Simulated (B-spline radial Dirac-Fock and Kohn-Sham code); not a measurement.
**Total and shell-resolved photoionisation of Ra⁷⁺**

System: radium as Ra⁷⁺ in the configuration [Xe] 4f14 5d10 6s2 6p1.

Input file task.json (cfg lists n, l and occupation; rrms is the nuclear radius in fm):

```json
{"items": [{
  "Z": 88,
  "q": 7,
  "cfg": [[1, 0, 2], [2, 0, 2], [2, 1, 6], [3, 0, 2], [3, 1, 6], [3, 2, 10], [4, 0, 2], [4, 1, 6], [4, 2, 10], [4, 3, 14], [5, 0, 2], [5, 1, 6], [5, 2, 10], [6, 0, 2], [6, 1, 1]],
  "A": 226,
  "rrms": 5.7211,
  "do": ["binding", "quiet", "photo"],
  "hv": [40.81, 196.0, 222.0, 400, 800, 899.0, 1000, 4120.0, 5414.7, 16200.0, 17479.3, 19400.0, 68100.0, 100000, 136000.0, 200000]
}]}
```

Run with: `python xray_run.py task.json out`

Method: independent-particle photoionisation in a Dirac-Hartree-Slater potential with a Latter tail, all multipoles, thresholds from Dirac-Fock ΔSCF. Computed with a radial B-spline solver.

Computed thresholds (eV): K 104003.1, L1 19331.7, L2 18577.1, L3 15537.6, M1 4922.0, M2 4582.5, M3 3884.1, M4 3343.0, M5 3200.3, N1 1307.3, N2 1156.1, N3 976.8, N4 733.3, N5 700.0, N6 378.9, N7 371.0, O1 347.6, O2 289.0, O3 249.8, O4 161.3, O5 155.7, P1 111.8, P2 96.31, P3 88.21.

| photon energy (eV) | total (b) | K (%) | L (%) | M (%) | N (%) | O (%) | P (%) |
| --- | --- | --- | --- | --- | --- | --- | --- |
| 196 | 457700 | – | – | – | – | 86.2 | 13.8 |
| 222 | 322800 | – | – | – | – | 83.4 | 16.6 |
| 400 | 3.688e+06 | – | – | – | 87.3 | 12.1 | 0.6 |
| 800 | 3.158e+06 | – | – | – | 91.7 | 8.0 | 0.3 |
| 899 | 2.613e+06 | – | – | – | 91.3 | 8.4 | 0.3 |
| 1000 | 2.324e+06 | – | – | – | 91.5 | 8.3 | 0.3 |
| 4120 | 474400 | – | – | 74.9 | 21.5 | 3.5 | 0.1 |
| 5414.7 | 268900 | – | – | 77.0 | 19.5 | 3.4 | 0.2 |
| 16200 | 40180 | – | 58.7 | 31.5 | 8.0 | 1.7 | 0.1 |
| 17479.3 | 32750 | – | 58.5 | 31.6 | 8.1 | 1.7 | 0.1 |
| 19400 | 40270 | – | 74.3 | 19.5 | 5.0 | 1.1 | 0.1 |
| 68100 | 1471 | – | 75.7 | 18.3 | 4.8 | 1.1 | 0.1 |
| 100000 | 517.1 | – | 75.8 | 18.2 | 4.8 | 1.1 | 0.1 |
| 136000 | 1027 | 78.2 | 16.5 | 4.0 | 1.0 | 0.2 | 0.0 |
| 200000 | 377.2 | 79.1 | 15.8 | 3.8 | 1.0 | 0.2 | 0.0 |

Problem. With what power of the photon energy does the total fall between 136000 and 200000 eV?

Solution. As E^-2.60. The non-relativistic Born limit for an s electron far above threshold is E^-3.5; near threshold and at relativistic energies the fall is slower.
